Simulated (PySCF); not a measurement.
# Computed vibrations of Er(HCOO)3

Er(HCOO)3 (singlet in the valence; each metal's 4f electrons, 11 of them, lie in its core potential, out of spins and levels). PySCF 2.14.0, RKS PBE, Er lcecp-1-SVP with ECP57, O def2-SVP, C def2-SVP, H def2-SVP; non-relativistic Hamiltonian with scalar-relativistic core potentials where named; density fitting; no spin-orbit coupling. Central differences of gradients.

```xyz
13

Er    0.0000    0.0000    0.0000
O     2.0295    0.0000    1.1127
O     2.0295    0.0000   -1.1127
C     2.6541    0.0000    0.0000
H     3.7735    0.0000    0.0000
O    -1.0148    1.7576    1.1127
O    -1.0148    1.7576   -1.1127
C    -1.3271    2.2985    0.0000
H    -1.8868    3.2679    0.0000
O    -1.0148   -1.7576    1.1127
O    -1.0148   -1.7576   -1.1127
C    -1.3270   -2.2986    0.0000
H    -1.8867   -3.2680    0.0000
```

Run from Python with OMP_NUM_THREADS=4. Where DIIS fails, smearing, a level shift and second-order steps follow.
It took 2.9 min on 4 threads of AMD EPYC 7R43 64-Core Processor (Zen 3), on a shared host.

(1) What are the harmonic wavenumbers and infrared intensities?

(2) Is this a minimum?

An lcecp potential fixes the number of 4f electrons, so in runs with it no electron can move into or out of that shell.

Answers

(1) Modes are labelled in D3h; negative numbers are unstable modes, those under 60 cm⁻¹ near the noise; a finer grid moves soft modes by up to 10 cm⁻¹.
| cm⁻¹ | km/mol | symmetry |
| --- | --- | --- |
| -70 | – | a1'' |
| -20 | – | e'' |
| -20 | – | e'' |
| 54 | 3.6 | a2'' |
| 74 | 0.1 | e' |
| 74 | 0.1 | e' |
| 208 | 0.0 | a2' |
| 241 | 9.0 | e' |
| 241 | 9.0 | e' |
| 255 | 8.9 | a2'' |
| 270 | 0.0 | e'' |
| 270 | 0.0 | e'' |
| 295 | 0.0 | a1' |
| 322 | 118.3 | e' |
| 322 | 118.3 | e' |
| 794 | 100.1 | e' |
| 794 | 100.1 | e' |
| 808 | 0.0 | a1' |
| 1024 | 0.0 | a2' |
| 1025 | 0.2 | e' |
| 1025 | 0.2 | e' |
| 1295 | 0.0 | e'' |
| 1295 | 0.0 | e'' |
| 1296 | 130.6 | a2'' |
| 1361 | 205.1 | e' |
| 1361 | 205.1 | e' |
| 1367 | 0.0 | a1' |
| 1563 | 0.0 | e'' |
| 1563 | 0.0 | e'' |
| 1586 | 829.9 | a2'' |
| 2968 | 117.2 | e' |
| 2968 | 117.2 | e' |
| 2970 | 0.0 | a1' |

(2) No: 1 unstable (and 2 more above −25 cm⁻¹, within the noise); the lowest moves the atoms so:
```
Er   0.00  0.00  0.00
O    0.00  0.41  0.00
O    0.00 -0.41  0.00
C    0.00  0.00  0.00
H    0.00  0.00  0.00
O   -0.35 -0.20  0.00
O    0.35  0.20  0.00
C    0.00  0.00  0.00
H    0.00  0.00  0.00
O    0.35 -0.20  0.00
O   -0.35  0.20  0.00
C    0.00  0.00  0.00
H    0.00  0.00  0.00
```
